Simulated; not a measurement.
All-electron atom: the helium ion He+ in 2s1 (not the ground configuration).

All-electron calculation, non-relativistic Kohn-Sham, RPBE, spin-unpolarised, spherical densities, point nucleus; without spin polarisation the odd electron is poorly described. Program: a radial shooting solver on a logarithmic mesh with Libxc functionals.

Energy parts (Ry):
part                    energy
total                 -1.00555
kinetic                0.98867
electron-nucleus      -1.98919
Hartree                0.30448
exchange-correlation  -0.30950

Orbitals (lengths in bohr, moments of r in powers of bohr; r(max) is where P^2 peaks):
orbital  occ.  eigenvalue (Ry)  <r^4>     <r>  r(max)
1s          0         -3.85704  1.195  0.7114  0.4730
2s          1         -0.78432  172.3   2.965   2.582
2p          0         -0.72782  126.8   2.636   2.177

The highest occupied level is 2s at -10.671 eV. The configuration is held as typed, so some empty levels lie below it. Virial ratio -V/T = 2.01708. The electron density at the nucleus is 0.3226 e/bohr^3. The density falls to 0.001 e/bohr^3 at r = 3.93 bohr. Summed over all electrons, <r^2> = 10.24 bohr^2, which gives a Langevin (diamagnetic) susceptibility term of -8.11 x 10^-6 cm^3/mol.

The calculation behind this took 0.04 s of wall time on one thread (processor not recorded).
